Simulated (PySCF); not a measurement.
Intended: H$_{4}$FGeN (SMILES [NH2][GeH2][F]), singlet, at a GFN2-xTB geometry, PBE0/6-31G*, IEF-PCM(water) in PySCF.

PySCF was given this input:
```python
from pyscf import gto, scf, dft, solvent

mol = gto.M(
    atom='''
Ge   -0.16999883    0.26950503    0.17783452
N     1.57117145   -0.07690653   -0.09898331
F    -0.92787990   -1.01905893   -0.70447340
H    -0.56257603    1.52737144   -0.52871708
H    -0.76136107    0.09561165    1.55452230
H     1.85284718   -1.04483087   -0.02617447
H     2.26377135    0.50756269    0.34280833
''',
    basis='6-31g*',
    verbose=4,
)

mf = dft.RKS(mol)
mf.xc = 'pbe0'
mf = mf.PCM()
mf.with_solvent.method = 'IEFPCM-SMD'
mf.with_solvent.eps = 78.3553
mf.kernel()
```

What the program printed (banner, timings and long lists left out):

```
DIIS = <class 'pyscf.scf.diis.CDIIS'>
diis_start_cycle = 1
diis_space = 8
diis_damp = 0
SCF conv_tol = 1e-09
SCF conv_tol_grad = None
SCF max_cycles = 50
direct_scf = True
direct_scf_tol = 1e-13
XC library pyscf.dft.libxc version 7.1.2
    S. Lehtola, C. Steigemann, M. J. T. Oliveira, and M. A. L. Marques,  SoftwareX 7, 1–5 (2018)
XC functionals = pbe0
    C. Adamo and V. Barone,  J. Chem. Phys. 110, 6158 (1999)
    M. Ernzerhof and G. E. Scuseria,  J. Chem. Phys. 110, 5029 (1999)
radial grids:
    Treutler-Ahlrichs [JCP 102, 346 (1995); DOI:10.1063/1.469408] (M4) radial grids

becke partition: Becke, JCP 88, 2547 (1988); DOI:10.1063/1.454033
pruning grids: <function nwchem_prune>
grids dens level: 3
symmetrized grids: False
atomic radii adjust function: <function treutler_atomic_radii_adjust>
small_rho_cutoff = 0
******** <class 'pyscf.solvent.pcm.PCM'> (In testing) ********

WARN: PCM is an experimental feature. It is still in testing.
Features and APIs may be changed in the future.

lebedev_order = 29 (302 grids per sphere)
eps = 78.3553
frozen = False
Set gradient conv threshold to 3.16228e-05
Initial guess from minao.
tot grids = 88040
Traceback (most recent call last):
  File "input.py", line 22, in <module>
  File "<string>", line 2, in kernel
  File "site-packages/pyscf/scf/hf.py", line 2099, in scf
  File "site-packages/pyscf/scf/hf.py", line 132, in kernel
  File "site-packages/pyscf/solvent/_attach_solvent.py", line 88, in get_veff
  File "site-packages/pyscf/solvent/ddcosmo.py", line 764, in kernel
  File "site-packages/pyscf/solvent/pcm.py", line 470, in _get_vind
  File "site-packages/pyscf/solvent/pcm.py", line 445, in build
RuntimeError: Unknown implicit solvent model: IEFPCM-SMD
```

Problem. Diagnose this run.

Solution. The model's name is misspelt. The program stops before any SCF cycle: `RuntimeError: Unknown implicit solvent model: IEFPCM-SMD`. Mend: 'IEF-PCM'.
```diff
 mf = mf.PCM()
-mf.with_solvent.method = 'IEFPCM-SMD'
+mf.with_solvent.method = 'IEF-PCM'
 mf.with_solvent.eps = 78.3553
```
The mended run converges to -2233.32326 Eh.
